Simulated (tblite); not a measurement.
Compound: C₅H₅BBrNO₂.
Atom-mapped SMILES: `[OH:1][B:2]([OH:3])[c:4]1[cH:5][cH:6][c:7]([Br:8])[cH:9][n:10]1` (hydrogens: H11 on O1; H12 on O3; H13 on C5; H14 on C6; H15 on C9)

Cartesian coordinates in Å at the GFN2-xTB level; atoms count from 1:
```xyz
15
C5H5BBrNO2 angstrom
O     -2.6137   -0.7857    1.3712
B     -2.1284   -0.3773    0.1880
O     -2.9926   -0.2160   -0.8334
C     -0.5488   -0.1062    0.0654
C      0.1063    0.3328   -1.0873
C      1.4754    0.5384   -1.0691
C      2.1525    0.2956    0.1146
Br     4.0327    0.5623    0.2236
C      1.4403   -0.1442    1.2230
N      0.1398   -0.3333    1.1905
H     -1.9325   -0.8749    2.0422
H     -2.6274    0.0695   -1.6685
H     -0.4467    0.5162   -1.9977
H      2.0032    0.8785   -1.9477
H      1.9357   -0.3477    2.1634
```

Computed with GFN2-xTB (tblite): harmonic, unscaled wavenumbers at the GFN2-xTB geometry, gas phase. Errors from tens to a few hundred cm⁻¹ against measured bands are possible. One conformer, not necessarily the lowest.

Harmonic wavenumbers (cm⁻¹): 49.4, 61.3, 107.4, 216.9, 220.7, 233.5, 353.4, 368.4, 407.8, 417.3, 492.3, 554.8, 564.2, 605.6, 641.9, 713.3, 733.3, 809.7, 895.3, 920.7, 929.7, 968.9, 994.7, 1105.1, 1130.7, 1149.7, 1231.2, 1236.6, 1276.3, 1350.1, 1369.7, 1419.6, 1535.0, 1550.0, 3060.8, 3065.6, 3088.6, 3567.0, 3649.6.

A = 3734, B = 359.3, C = 327.7 MHz; mass 200.960 u (most abundant isotopes); point group Cs, symmetry number 1.

Task: Zero-point energy?

Result: Half the sum of the wavenumbers: 21523 cm⁻¹ = 257.47 kJ/mol.

Task: Entropy at 400 K, 1 bar (ideal gas, RRHO, classical rotation)?

Result: Translation 181.10, rotation 133.24, vibration 152.50: S = 466.8 J/(mol K).

Task: And Cp and H(400 K) − H(0)?

Result: Cp = 190.46 J/(mol K), of which vibrations give 157.20 (their classical limit is 39 R = 324.3); H(400 K) − H(0) = 45.36 kJ/mol without the zero-point energy, 32.05 from vibrations.

Task: Which modes carry the vibrational entropy at 400 K?

Result: 49.4 cm⁻¹: 22.69; 61.3 cm⁻¹: 20.90; 107.4 cm⁻¹: 16.27; 216.9 cm⁻¹: 10.59; 220.7 cm⁻¹: 10.45; 233.5 cm⁻¹: 10.01 J/(mol K); the other 33 give 61.59 together.

Task: How do the functions run with temperature in this model?

Result: 
```tsv
T (K)	S (J/(mol K))	Cp (J/(mol K))	H − H(0) (kJ/mol)	G − H(0) (kJ/mol)	ln q(vib)
150	333.3	93.1	9.31	-40.68	2.73
250	390.8	135.3	20.75	-76.94	5.09
298.15	416.2	154.5	27.73	-96.37	6.24
600	554.3	240.0	88.83	-243.75	13.43
900	660.3	281.1	167.67	-426.59	19.96
```

q(vib) and H(0) count from the zero-point level.

Task: Blend soft modes into free rotors: weight 1/[1 + (100 cm⁻¹/ν̃)⁴] for the oscillator and the rest for a rotor with moment μB/(μ + B), μ = h/(8π²ν), B = 10⁻⁴⁴ kg m². What vibrational entropy results?

Result: 139.79 J/(mol K) in place of 152.50, which changes −T·S at 400 K by +5.08 kJ/mol.

Hindered rotation and anharmonicity are outside this model. Other conformers, if any are populated, would add a mixing term that is left out.

Run time: the GFN2-xTB harmonic vibrations run behind this (15 atoms in its input) took 0.94 s (wall time) on one thread of Arm Neoverse N1, with a peak memory of 0.18 GiB. The host was shared with other jobs, which can slow a run.
